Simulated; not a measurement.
Values are calculated unless marked as measured or tabulated.
Q: The table gives one normalised radial function P(r) = r R(r) of Es2+ in [Rn] 5f11 (r in bohr). Code: a radial shooting solver on a logarithmic mesh with Libxc functionals. Model: scalar-relativistic Kohn-Sham, LDA (Slater exchange, Perdew-Wang correlation), spin-polarised, spherical densities, point nucleus; open shells are filled with parallel spins first (spin-orbit coupling, left out, can overturn this in heavy ions); hard spherical wall at 4 bohr.

r         P
0.001575   0.0000
0.0021     0.0001
0.002801   0.0002
0.003706   0.0004
0.004943   0.0008
0.006593   0.0017
0.008724   0.0034
0.01164    0.0069
0.0154     0.0134
0.02053    0.0257
0.02739    0.0467
0.03624    0.0777
0.04833    0.1187
0.06446    0.1559
0.08529    0.1605
0.1138     0.0968
0.1505    -0.0397
0.2007    -0.1897
0.2677    -0.2129
0.3543    -0.0350
0.4725     0.2409
0.6252     0.3467
0.8338     0.1357
1.112     -0.2780
1.472     -0.6385
1.963     -0.7957
2.618     -0.6680
3.464     -0.2784

Which n and l does it have? It may be an empty orbital.

A: n = 6, l = 2: the number of nodes gives n - l - 1 = 3, the rise at small r (about r^(l+1), flatter next to the nucleus through relativity) gives l, and the extent must fit the shell. The curve is that of 6d down; the table hardly tells the two spins apart. 6d down (empty): eigenvalue -9.698 eV, 3 radial nodes at r = 0.140, 0.368, 0.923 bohr, <r> = 2.12 bohr, 90 % of the charge inside 2.96 bohr.

Time and hardware: the run behind this took 0.46 s (wall time) on one thread (processor not recorded).
